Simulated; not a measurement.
**Nudged elastic band run: CH₅B₂Cl**

input.yaml

```yaml
crystal:
  periodic: [false, false, false]
  atoms:
    - { symbol: B, position_ang: [-0.415594, 1.439479, -0.65262] }
    - { symbol: B, position_ang: [-0.082693, -0.176516, -0.395031] }
    - { symbol: C, position_ang: [0.360324, -0.93874, 0.895841] }
    - { symbol: Cl, position_ang: [-0.231102, -1.087988, -1.931636] }
    - { symbol: H, position_ang: [-1.543718, 1.871327, -0.58918] }
    - { symbol: H, position_ang: [0.443811, 2.225022, -0.978596] }
    - { symbol: H, position_ang: [0.040927, -1.993052, 0.910013] }
    - { symbol: H, position_ang: [1.468554, -0.942434, 0.895729] }
    - { symbol: H, position_ang: [0.047891, -0.443398, 1.828581] }
basis:
  gaussian: { orbitals: def2-SVP }
hamiltonian:
  xc: b3lyp
  dispersion: d4
neb:
  order_check: false
  images: 9
  f_tol: 0.2
  max_iterations: 60
  initial_path: idpp
  final_atoms:
    - { symbol: B, position_ang: [-0.41139092, 1.44061871, -0.65428524] }
    - { symbol: B, position_ang: [-0.08800784, -0.17605817, -0.39071815] }
    - { symbol: C, position_ang: [0.35995355, -0.94054183, 0.89665816] }
    - { symbol: Cl, position_ang: [-0.25202042, -1.08695378, -1.92674114] }
    - { symbol: H, position_ang: [0.45346958, 2.21779261, -0.98750854] }
    - { symbol: H, position_ang: [-1.53641471, 1.87978133, -0.59053527] }
    - { symbol: H, position_ang: [0.05736851, -1.99956422, 0.90268828] }
    - { symbol: H, position_ang: [1.46832771, -0.92611572, 0.90195814] }
    - { symbol: H, position_ang: [0.03711456, -0.45525894, 1.83158476] }
```

Command:

```bash
$ dft run input.yaml --threads 1 --pin off --max-ram 2048MiB --backend cpu --events-out ev --progress --plain --runs-dir out
```

Output, in part (warnings, iteration lines, the closing report on the highest movable image, with atoms numbered from 0):

```
NEB end point (image 0): max|allowed force component| = 1.198e-2 eV/Å (the criterion of neb.relax_end_points is 4.000e-2)
NEB end point (image 10): max|allowed force component| = 1.250e-2 eV/Å (the criterion of neb.relax_end_points is 4.000e-2)
NEB iter   1: max|band force component| = 1.718e0 eV/Å  barrier→ = 0.5178 eV  barrier← = 0.5178 eV  Δτ_max = 0.1513 Å  (283 SCF iters)
NEB iter   2: max|band force component| = 6.288e-1 eV/Å  barrier→ = 0.3847 eV  barrier← = 0.3847 eV  Δτ_max = 0.1991 Å  (265 SCF iters)
NEB iter   3: max|band force component| = 8.379e-1 eV/Å  barrier→ = 0.3586 eV  barrier← = 0.3587 eV  Δτ_max = 0.0791 Å  (261 SCF iters)
NEB iter   4: max|band force component| = 3.519e-1 eV/Å  barrier→ = 0.3546 eV  barrier← = 0.3546 eV  CI = image 5  Δτ_max = 0.0686 Å  (271 SCF iters)
NEB iter   5: max|band force component| = 1.604e-1 eV/Å  barrier→ = 0.3526 eV  barrier← = 0.3527 eV  CI = image 5  Δτ_max = 0.0000 Å  (506 SCF iters)
Total energy: -14988.80520570 eV, -550.8284315325 hartree
Atom 0 at    -0.514032     1.445028    -0.593277 Å, force     0.114853    -0.045686    -0.016094 eV/Å
Atom 1 at    -0.303264    -0.266657    -0.367085 Å, force    -0.062137     0.099589     0.098050 eV/Å
Atom 2 at     0.590198    -0.894784     0.749875 Å, force     0.026361    -0.063231    -0.046391 eV/Å
Atom 3 at    -1.137703    -1.360547    -1.486992 Å, force    -0.027930    -0.033834    -0.050953 eV/Å
Atom 4 at    -1.146178     1.911904    -1.507677 Å, force    -0.037480    -0.011142    -0.024462 eV/Å
Atom 5 at    -0.006273     2.230096     0.174842 Å, force    -0.025291     0.013637     0.017156 eV/Å
Atom 6 at     0.351465    -1.938856     1.004565 Å, force     0.002631     0.008273    -0.004750 eV/Å
Atom 7 at     1.625979    -0.895371     0.347644 Å, force     0.010587     0.024405     0.019142 eV/Å
Atom 8 at     0.628209    -0.277112     1.661207 Å, force    -0.001595     0.007988     0.008302 eV/Å
Dipole moment:     0.157977     0.008313     0.164408 e Å
```

It converged. The threshold of 0.2 eV/Å is loose, so the images may lie well off the minimum-energy path. The order of the stationary point at the top wasn't checked.

Final band (atoms are numbered from 1 in the order of the input):

```
image  path coordinate (Å)  energy (kcal/mol)  dihedral H5–B1–B2–Cl4 (°)
    0                 0.00                0.0                         88
    1                 0.44                0.6                         75
    2                 0.89                2.6                         57
    3                 1.33                5.2                         38
    4                 1.77                7.4                         18
    5                 2.22                8.1                         -4
    6                 2.67                7.1                        -24
    7                 3.12                4.6                        -44
    8                 3.57                1.9                        -63
    9                 4.03                0.2                        -81
   10                 4.48                0.0                        -88
```

Run time: 2.4 min on 1 thread of Arm Neoverse V2, with other jobs on the host, peak memory 0.16 GiB.
